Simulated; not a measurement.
Reactions of C2H6S2Si, SMILES `[SiH3]SC=CS`.

Gas-phase electronic energies from the program, PBE0-D4/def2-TZVP geometries. CBS: MP2 limit from def2 TZ/QZ plus the TZ coupled-cluster correction, frozen cores. This one scheme is used for every species, atoms too. Double bonds are as drawn, so ΔE can hold a change between cis and trans. No spin–orbit coupling; open shells (•) take unrestricted orbitals. Spin–orbit coupling would lower the free atoms: a little for C, S, Si. One conformer a species, not always the lowest.

Q: Order these by ΔE at CCSD(T)/CBS, lowest first. (Best estimate.)
A. `[SiH3]S/C=C/S` → `C=C([SiH3])SS`
B. `[SiH3]S/C=C/S` → `C1[SiH2]SCS1`
C. `[SiH3]S/C=C/S` → 2 C• + 6 H• + 2 S• + Si•
D. `[SiH3]S/C=C/S` + NH₃ → `N/C=C\S` + `[SiH3]S`
E. `[SiH3]S/C=C/S` → `C[SiH2]C(=S)S`
F. `[SiH3]S/C=C/S` + H₂ → `C=CS` + `[SiH3]S`

A: B (-111.1 kJ/mol), F (-59.6 kJ/mol), E (-20.0 kJ/mol), D (-2.3 kJ/mol), A (+36.7 kJ/mol), C (+3790.3 kJ/mol).

Largest T1 diagnostic: 0.016, for `C[SiH2]C(=S)S`.

Wall-clock times of runs on species here: PBE0-D4/def2-TZVP relaxation (9 runs), 0.15 s to 2.4 min each. They ran on 2 to 4 threads of various AMD EPYC, Arm Neoverse and Intel Xeon processors (where recorded). Some shared hosts; development build.
